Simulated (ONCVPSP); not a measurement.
# Before and after: ONCV potential for Cf (Z = 98)

ONCVPSP 4.0.1 input, shortened (lines: element, Z, core and valence counts, functional; n l f; lmax; l rc ep ncon nbas qcut; lloc lpopt rc5 dvloc0; l nproj debl; icmod fcfact rcfact), LDA (Perdew-Wang 92), scalar-relativistic:

```
  Cf 98.00   13    5  -001012      upf
    1    0    2.00
    2    0    2.00
    2    1    6.00
    3    0    2.00
    3    1    6.00
    3    2   10.00
    4    0    2.00
    4    1    6.00
    4    2   10.00
    4    3   14.00
    5    0    2.00
    5    1    6.00
    5    2   10.00
    5    3    9.00
    6    0    2.00
    6    1    6.00
    6    2    1.00
    7    0    2.00
    3
    0    2.25    0.00    5    9    6.60
    1    1.55    0.00    4    7    4.30
    2    3.85    0.00    5    9    4.80
    3    1.60    0.00    3    8   12.20
    4    3    1.55    3.00
    0    2    2.20
    1    2    0.60
    2    2    1.00
    3    1    2.20
    2    0.65    1.05
```

In the p channel the program set the typed energies aside and used -1.002, 0.250 Ha.

Change: p: rc 2.1.

Cutoffs: the cutoffs (Ha) at which the residual kinetic energy of the hardest occupied pseudo-wave falls to 1 and 0.1 mHa per electron; they do not see the model core or the augmentation charge, which bear on the density cutoff. Errors are all-electron minus pseudo energies relative to the spin-unpolarised reference configuration.

Task: How do hardness, ghosts and transferability respond?

Result: The potential gets neither clearly harder nor softer (52 Ha and 62 Ha → 52 Ha and 59 Ha); the f channel sets the loose cutoff, while the largest relative change is in p, which becomes softer; of the 4 tests that both files solve, the error grows in 0 and shrinks in 4 by more than 15 % and 0.3 meV (median size 106.3 → 82.9 meV); neither file shows a bound ghost. That the errors move this way runs against the usual rule that smaller radii transfer better.

```csv
quantity,base,changed
"cutoff, loose",52 Ha,52 Ha
"cutoff, tight",62 Ha,59 Ha
loose cutoff by channel,"s 15 Ha, p 52 Ha, d 5.8 Ha, f 52 Ha","s 15 Ha, p 8.8 Ha, d 5.8 Ha, f 52 Ha"
bound ghosts,none,none
GHOST(+) flags under 300 eV,none,none
"error for 5f10 6s2 6p6 6d0 7s2, meV [ΔE -4.91 eV]",-105,-79
"error for 5f10 6s2 6p6 6d0 7s1, meV [ΔE 1.95 eV]",-106,-82
"error for 5f10 6s2 6p6 6d0 7s0, meV [ΔE 14.53 eV]",-106,-85
"error for 5f10 6s2 6p5 6d0 7s2, meV [ΔE 24.40 eV]",-182,-84
s: phases at 2.28 bohr within 0.05 rad from the reference energy up to (Ha; the scan ends near 5),to the end of the scan,to the end of the scan
d: phases at 3.91 bohr within 0.05 rad from the reference energy up to (Ha; the scan ends near 5),2.4,2.4
f: phases at 1.62 bohr within 0.05 rad from the reference energy up to (Ha; the scan ends near 5),1.5,1.5
"rms error of d²Exc/dni dnj with the model core, mHa",0.87,0.93
```

Timing: of two timed runs behind this, the shorter took 5.9 s of wall time and the longer 6 s, on one thread (processor not recorded).
